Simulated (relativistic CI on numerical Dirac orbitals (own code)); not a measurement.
# Sensitivity of the levels of No XXXVIII to α and to the nuclear radius

Computed by Dirac-Coulomb-Breit CI, orbitals from a KLI potential per configuration, derivatives by finite differences, unscaled Slater integrals, QED left out (own radial code, finite nucleus).

Configurations in the expansion (outside the closed core [Kr] 4d10 4f14): 5s²5p³, 5s5p⁴, 5s²5p²5d, 5p⁵, 5s²5p5d², 5s²5p²5f, 5s5p³5d, 5s5p³5f. Levels of other configurations are missing.

With x = (α/α₀)² − 1 an excitation energy changes as ω = ω₀ + qx; K = 2q/ω₀ is the relative enhancement. Terms are leading LS components, so labels can repeat. The field-shift factor is F = δν/δ⟨r²⟩ for the transition from the lowest level.

Lowest level 5s²5p³ ²P°3/2.

```csv
Level,ω₀ (cm⁻¹),q (cm⁻¹),F (GHz/fm²)
5s²5p³ ⁴S°3/2,1090131,1.752e+06,-1730
5s²5p²5d ²D3/2,1109610,60910,88
5s²5p³ ²D°5/2,1122930,1.746e+06,-1720
5s²5p³ ²P°1/2,1167061,1.75e+06,-1720
5s²5p²5d ²D5/2,1354441,285700,43.3
5s5p⁴ ⁴P5/2,1830121,1.938e+06,-10500
5s5p⁴ ²S1/2,1929547,1.95e+06,-10400
5s5p⁴ ²P3/2,1940192,1.932e+06,-10000
5s²5p²5d ⁴F5/2,2196978,1.811e+06,-1620
5s²5p²5d ⁴D1/2,2201409,1.816e+06,-1640
5s²5p²5d ⁴F3/2,2202340,1.818e+06,-1740
5s²5p²5d ²G7/2,2231142,1.811e+06,-1600
5s²5p³ ²P°3/2,2263267,3.501e+06,-3490
5s²5p²5d ²D5/2,2321099,1.79e+06,-1670
5s²5p²5d ²D3/2,2330953,1.794e+06,-2080
5s²5p²5d ²P1/2,2338624,1.796e+06,-1850
5s²5p²5d ⁴D7/2,2392213,2.017e+06,-1570
5s²5p²5d ²G9/2,2428814,2.01e+06,-1560
5s²5p²5d ²P3/2,2438803,2.05e+06,-1830
5s²5p²5d ²F5/2,2449176,2.04e+06,-1740
5s²5p²5d ²D5/2,2525955,2.01e+06,-1740
5s²5p²5d ²F7/2,2527235,2.021e+06,-1580
5s²5p²5d ²D3/2,2541404,2.023e+06,-1640
```

At this charge energies of transitions that change n are usually good to better than 1 %, and those within a shell (Δn = 0) to a few per cent.

Task: Which transition from the lowest level has the largest |K|?

Result: 5s²5p³ ⁴S°3/2 at 1090131 cm⁻¹, K = 3.21.
